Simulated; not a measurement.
Q: These are the eigenvalues of the occupied orbitals of an atom or ion with whole-number occupations (eV). Calculated with a radial shooting solver on a logarithmic mesh with Libxc functionals: Dirac Kohn-Sham, PBE, spin-unpolarised, spherical densities, point nucleus.

| orbital | eigenvalue |
|---|---|
| 1s1/2 | -219134.0 |
| 2s1/2 | -45617.07 |
| 2p1/2 | -44169.62 |
| 2p3/2 | -29986.53 |
| 3s1/2 | -12343.66 |
| 3p1/2 | -11721.38 |
| 3p3/2 | -8258.576 |
| 3d3/2 | -7437.970 |
| 3d5/2 | -6890.899 |
| 4s1/2 | -3614.382 |
| 4p1/2 | -3323.165 |
| 4p3/2 | -2321.383 |
| 4d3/2 | -1917.955 |
| 4d5/2 | -1767.117 |
| 4f5/2 | -1239.687 |
| 4f7/2 | -1194.669 |
| 5s1/2 | -988.8609 |
| 5p1/2 | -859.3671 |
| 5p3/2 | -563.1578 |
| 5d3/2 | -389.3201 |
| 5d5/2 | -349.4853 |
| 6s1/2 | -206.1991 |
| 6p1/2 | -157.3413 |
| 5f5/2 | -141.3772 |
| 5f7/2 | -132.2520 |
| 6p3/2 | -88.0939 |
| 6d3/2 | -33.3141 |
| 6d5/2 | -27.1110 |
| 7s1/2 | -24.1323 |
| 7p1/2 | -12.2005 |
| 7p3/2 | -4.5237 |

Which element is it, and in what charge state? The configuration may be excited. Open shells, if any, fill j = l - 1/2 first.

A: Z = 117, tennessine, charge 0: Ts in [Rn] 5f14 6d10 7s2 7p5. The list shows which subshells hold electrons but not how many an open one holds; the 1s level, -8053 hartree, gives Z - s = 126.9 by -(Z - s)^2/2, which with screening and relativity narrows Z to a few neighbours, and the depths of the outer levels then fix element, charge and occupations together.

Timing: the calculation behind this needed 0.35 s (wall time) on one thread of Intel Xeon Platinum 8259CL. The host was shared, so the time is rough.
